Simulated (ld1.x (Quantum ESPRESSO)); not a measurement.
## BP86 RRKJ dataset for H (Z = 1), fully relativistic all-electron reference.

ld1.x (Quantum ESPRESSO) 7.5 was run on this input:

```
&input
   title='H', zed=1., rel=2, dft='BP', iswitch=3,
   config='1s1 2p-2', rel_dist='average',
   nld=3, rlderiv=1.55, eminld=-2.0, emaxld=5.0, deld=0.02
 /
 &inputp
   pseudotype=2, tm=.false., lloc=-1, rcloc=0.90,
   nlcc=.false.,
   file_pseudopw='H.UPF', file_wfcaegen='ae.wfc', file_wfcncgen='nc.wfc', file_beta='beta', file_chi='chi'
 /
2
1S  1  0   1.00   0.00  1.40  1.40  0.0
2P  2  1  -2.00   0.20  1.20  1.20  0.0
 &test
   configts(1)='1s1'
 /
```

Command:

```bash
ld1.x < H.in > H.out
```

Resulting log (shortened: banner, matrices, multipoles, cross overlaps and the repeated all-electron block are left out):

```
Program LD1 v.7.5
     --------------------------- All-electron run ----------------------------

     H
     dirac relativistic calculation

     atomic number is  1.00
     dft =BP   lsd =0 sic =0 latt =0  beta=0.20 tr2=1.0E-14
     Exchange-correlation= BP
                           (   1   1   1   1   0   0   0)
     mesh = 929 r(mesh) =  99.48432 a.u. xmin = -7.00 dx = 0.01250
     1 Ry =  13.60569312 eV, c = 137.03599908

     n l j   nl                  e(Ry)          e(Ha)          e(eV)
     Spin orbit split results
     1 0 0.5 1S 1( 1.00)        -0.4874        -0.2437        -6.6320
     Averaged results
     1 0     1S 1( 1.00)        -0.4874        -0.2437        -6.6320

     final scf error:  8.2E-15 reached in  30 iterations

     Etot =      -0.930995 Ry,      -0.465497 Ha,     -12.666829 eV

     Ekin =       0.895382 Ry,       0.447691 Ha,      12.182291 eV
     Encl =      -1.890561 Ry,      -0.945281 Ha,     -25.722394 eV
     Eh   =       0.580844 Ry,       0.290422 Ha,       7.902782 eV
     Exc  =      -0.516659 Ry,      -0.258330 Ha,      -7.029508 eV

     normalization and overlap integrals

     s(1S/1S) =  1.000000  <r> =   1.6290  <r2> =    3.6167  r(max) =   1.0253

     ------------------------ End of All-electron run ------------------------

     --------------------- Generating NC pseudopotential ---------------------

      Generating local potential from pseudized AE potential:
      Matching radius rcloc =   0.9000

      Local pseudo, rcloc= 0.905 Estimated cut-off energy=    27.95 Ry

     Fully relativistic calculation: |psi|^2

     Wfc 1S LC norm =  0.99998808 SC norm =  0.00000784 missing  0.00000408

      Wfc   1S  rcut= 1.384  Estimated cut-off energy=       65.05 Ry
      This function has    0 nodes for 0 < r <    1.384

      Wfc   2P  rcut= 1.191  Estimated cut-off energy=      118.15 Ry
      This function has    0 nodes for 0 < r <    1.191

      Wfc   2P  rcut= 1.191  Estimated cut-off energy=      118.15 Ry
      This function has    0 nodes for 0 < r <    1.191

     ------------------- End of pseudopotential generation -------------------

     Computing logarithmic derivative in   1.55857
     Computing logarithmic derivative in   1.55857
     Computing the partial wave expansion
     R is outside the sphere for l=    0 j= 0.50
     R is outside the sphere for l=    1 j= 0.50
     R is outside the sphere for l=    1 j= 1.50

     ---------------------- Testing the pseudopotential ----------------------

     H
     dirac relativistic calculation

     atomic number is  1.00   valence charge is  1.00
     dft =BP   lsd =0 sic =0 latt =0  beta=0.20 tr2=1.0E-14
     mesh = 929 r(mesh) =  99.48432 xmin = -7.00 dx = 0.01250

     n l  j  nl             e AE (Ry)       e PS (Ry)    De AE-PS (Ry)
     1 0 0.5 1S   1( 1.00)       -0.48744       -0.48744        0.00000

     eps = 5.3E-15  iter =  4

     Etot =      -0.930995 Ry,      -0.465497 Ha,     -12.666829 eV
     Etotps =    -0.929583 Ry,      -0.464792 Ha,     -12.647622 eV

     Ekin =       0.859793 Ry,       0.429897 Ha,      11.698086 eV
     Encl =      -1.694468 Ry,      -0.847234 Ha,     -23.054407 eV
     Ehrt =       0.578985 Ry,       0.289492 Ha,       7.877490 eV
     Ecxc =      -0.513802 Ry,      -0.256901 Ha,      -6.990635 eV
     Epseu=      -0.160091 Ry,      -0.080046 Ha,      -2.178155 eV

     ---------------------- End of pseudopotential test ----------------------
```

Generation and configuration tests took about 1.5 s on one core of a shared server CPU.

Transferability test of the new file with ld1.x, input:

```
&input
   title='H', zed=1., rel=2, dft='BP', iswitch=2,
   config='1s1 2p-2', rel_dist='average'
 /
 &test
   file_pseudo='H.UPF', nconf=2,
   configts(1)='1s1',
   configts(2)='1s0.5'
 /
```

```bash
ld1.x < H.test.in > H.test.out
```

Pseudopotential blocks of its output, shortened (energy terms left out):

```
     ---------------------- Testing the pseudopotential ----------------------

     n l  j  nl             e AE (Ry)       e PS (Ry)    De AE-PS (Ry)
     1 0 0.5 1S   1( 1.00)       -0.48744       -0.48744        0.00000

     eps = 7.6E-16  iter =  9

     Etot =      -0.930995 Ry,      -0.465497 Ha,     -12.666829 eV
     Etotps =    -0.929583 Ry,      -0.464792 Ha,     -12.647621 eV

     ---------------------- End of pseudopotential test ----------------------

          ---------------------- Testing the pseudopotential ----------------------

     n l  j  nl             e AE (Ry)       e PS (Ry)    De AE-PS (Ry)
     1 0 0.5 1S   1( 0.50)       -0.94291       -0.94176       -0.00115

     eps = 1.8E-15  iter =  7

     Etot =      -0.575779 Ry,      -0.287890 Ha,      -7.833875 eV
     Etotps =    -0.574574 Ry,      -0.287287 Ha,      -7.817472 eV
     dEtot_ae =       0.355216 Ry
     dEtot_ps =       0.355009 Ry,   Delta E=       0.000206 Ry

     ---------------------- End of pseudopotential test ----------------------
```
